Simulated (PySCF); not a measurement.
## How methods differ on the excitation energy of Cf²⁺

Cf²⁺ [Rn] 5f10 (high-spin determinant) → Cf²⁺ [Rn] 5f9 7p1 (high-spin determinant), as a difference of total energies. Computed with PySCF 2.14 in cc-pVDZ-X2C (9s8p6d4f1g, 100 functions), with the spin-free X2C one-electron Hamiltonian (Gaussian nucleus). Correlated levels: valence: [Xe] 4f14 5d10 frozen; valence and next inner shell: [Kr] 4d10 4f14 frozen. The calculations carry no spin-orbit coupling.

| method | excitation energy (eV) |
| --- | --- |
| UHF | 6.107 |
| LDA | 9.144 |
| PBE | 8.938 |
| PBE0 | 8.514 |
| r2SCAN | 8.847 |
| MP2 (valence) | 8.492 |
| SCS-MP2 (valence) | 8.477 |
| MP2 (valence and next inner shell) | 8.452 |
| SCS-MP2 (valence and next inner shell) | 8.342 |

How much does correlation contribute at MP2 (valence and next inner shell)?

8.452 − (6.107) = 2.345 eV, measured against UHF.

A first-order spin-orbit estimate (lowest level to lowest level, LS coupling) adds 0.517 eV.

The basis was made for the ground configuration and has no added diffuse functions, so the excitation energy can come out too high.

One determinant can mix LS terms or lose the atom's symmetry, so its energy needn't be that of a pure term.
